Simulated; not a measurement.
Species: Db V. Configuration: [Rn] 5f14 6d1 (the NIST ground configuration). Calculated with a radial shooting solver on a logarithmic mesh with Libxc functionals: scalar-relativistic Kohn-Sham, LDA (Slater exchange, VWN5 correlation), spin-polarised, spherical densities, finite nucleus; open shells are filled with parallel spins first (spin-orbit coupling, left out, can overturn this in heavy ions); Fermi nuclear charge, rms radius 5.96 fm (estimated from 0.836 A^(1/3) + 0.57 fm).

Normalised radial functions P(r) = r R(r), r in bohr:

```
   r/bohr * 5f up, o 6d up, + 6d down (the largest magnitude, 1.07, reaches the edge; | marks zero, & curves that meet)
 0.001015                             &
 0.001602                             &
 0.002507                             &
 0.003956                             &
 0.006191                             &
 0.009768                             &
  0.01529                             &
  0.02393                             *&
  0.03776                             |* &
  0.05909                             |  *&
  0.09324                             |   &   *
   0.1459                           & |             *
   0.2302                       &     |             *
   0.3604                         *   | &
   0.5686   *                         |        o+
   0.8899  *                      &   |
    1.404          &    *             |
    2.198           &             *   |
    3.467                       &     *
    5.427                            &*
```

5f up: eigenvalue -63.574 eV, 1 radial node at r = 0.337 bohr, <r> = 0.893 bohr, 90 % of the charge inside 1.39 bohr. 6d up: eigenvalue -38.854 eV, 3 radial nodes at r = 0.129, 0.334, 0.815 bohr, <r> = 1.95 bohr, 90 % of the charge inside 2.85 bohr. 6d down (empty): eigenvalue -38.074 eV, 3 radial nodes at r = 0.129, 0.334, 0.815 bohr, <r> = 1.94 bohr, 90 % of the charge inside 2.85 bohr.

The calculation behind this took 0.35 s (wall time) on one thread (processor not recorded).
